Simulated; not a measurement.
The gradient vanishes at this geometry of C2H9NSi2.

```xyz
14

C     -1.5078    -0.5281    -0.1084
Si     0.1495     0.3777     0.0324
Si     2.0496    -0.5997     0.0589
N      3.5927     0.1081     0.1810
C     -2.6819     0.4476    -0.0997
H     -1.5995    -1.2342     0.7200
H     -1.5151    -1.1168    -1.0286
H      0.0860     1.8553     0.1290
H      2.2036    -2.0690    -0.0325
H      3.7534     1.0966     0.2554
H      4.4355    -0.4380     0.1852
H     -2.7090     1.0343     0.8218
H     -3.6328    -0.0858    -0.1814
H     -2.6243     1.1521    -0.9331
```
Charge 0, spin multiplicity 1.

**Question.** A frequency calculation with PBE0/def2-TZVP, restricted follows. What does it show?

**Answer.** Saddle of order 3, 249i, 152i, 57i cm⁻¹. Modes (cm⁻¹): 249i, 152i, 57i, 89, 141, 221, 230, 252, 256, 541, 548, 670 (the lowest ones). The lowest imaginary mode moves mainly H8, H9, H11. Stepping along it and relaxing lowers the energy by 17.35 kJ/mol: the bonds are kept (that point against this one: Si–Si 2.20 against 2.14 Å; sorted bond angles differing by up to 10°; C–C–Si–Si torsions 158° against 180°), and the point group is then C1 (minimum). Another start of this set ends 86.7 kJ/mol lower than the final point (CC[Si@H]1N[SiH2]1; C1).
